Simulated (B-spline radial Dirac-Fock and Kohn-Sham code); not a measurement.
Atomic SCF run for U

ΔSCF core binding energies without Breit or QED terms, calculated with an atomic code on a B-spline grid.

Input (task.json):

```json
{"items": [{"Z": 92, "q": 0, "cfg": [[1, 0, 2], [2, 0, 2], [2, 1, 6], [3, 0, 2], [3, 1, 6], [3, 2, 10], [4, 0, 2], [4, 1, 6], [4, 2, 10], [4, 3, 14], [5, 0, 2], [5, 1, 6], [5, 2, 10], [5, 3, 3], [6, 0, 2], [6, 1, 6], [6, 2, 1], [7, 0, 2]], "A": 238, "rrms": 5.8571, "do": "settings", "holes": ["K", "L3", "M5"],
  "settings": [{"rel": "dirac", "method": "hf", "nuc": "fermi", "radius_factor": 1.0, "rmax": 45.0, "h": 0.3, "order": 8, "points": 10, "c_factor": 1.0, "maxit": 60, "damp": 0.5, "ndamp": 3, "tol": 1e-08}]}]}
```

Command: `python xray2_run.py task.json out`

Ground-state iterations:

```
iter   energy (Ha)        error
   1   -28046.20021775  3.65e+00
   2   -28050.26008494  2.77e-01
   3   -28051.96549501  8.49e-02
   4   -28052.15919570  3.33e-02
   5   -28052.19149873  1.20e-02
   6   -28052.19646025  4.54e-03
   7   -28052.19706173  1.67e-03
   8   -28052.19720272  9.31e-04
   9   -28052.19725494  2.16e-04
  10   -28052.19725659  3.12e-05
  11   -28052.19725668  4.31e-06
  12   -28052.19725668  7.39e-07
```

The ground state converged in 12 iterations, with total energy -28052.19726 Ha, virial ratio 1.81829 and highest orbital energy -4.99 eV. ΔSCF binding energies: K (1s) 116333.8 eV, L3 (2p3/2) 17230.7 eV, M5 (3d5/2) 3565.2 eV.
